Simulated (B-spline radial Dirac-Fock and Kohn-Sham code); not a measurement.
# Electron momentum distribution of Sg¹⁰¹⁺: Compton profiles

System: the Sg¹⁰¹⁺ ion in the configuration [He] 2s2 2p1 (predicted ground configuration).

Calculated with a radial atomic solver, using the impulse approximation on relativistic Hartree-Fock (Dirac-Fock) wave functions, averaged over the configuration. pz is in atomic units of momentum; subshell profiles are per electron, for a selection of subshells; open shells are spread over both j values by their weights.

| pz | J total | J 2s1/2 | J 2p1/2 | J 2p3/2 |
| --- | --- | --- | --- | --- |
| 8.7 | 0.05849 | 0.0179 | 0.00956 | 0.0122 |
| 13 | 0.05271 | 0.0152 | 0.00946 | 0.0119 |
| 18 | 0.04481 | 0.0117 | 0.00917 | 0.0113 |
| 27 | 0.03106 | 0.00604 | 0.00811 | 0.00910 |
| 39 | 0.01864 | 0.00197 | 0.00600 | 0.00558 |
| 56 | 0.01083 | 0.000572 | 0.00327 | 0.00223 |
| 82 | 0.006313 | 0.000488 | 0.00116 | 0.000498 |
| 120 | 0.003144 | 0.000320 | 0.000297 | 7.21e-05 |

Task: What is the peak value J(0), and which subshell contributes most to it?

Result: J(0) = 0.06386. The 2s1/2 subshell gives the largest part, 64 %.

Mean momentum ⟨p⟩ by subshell (a.u.): 1s1/2 152, 2s1/2 55.6, 2p1/2 70.7, 2p3/2 51.1.
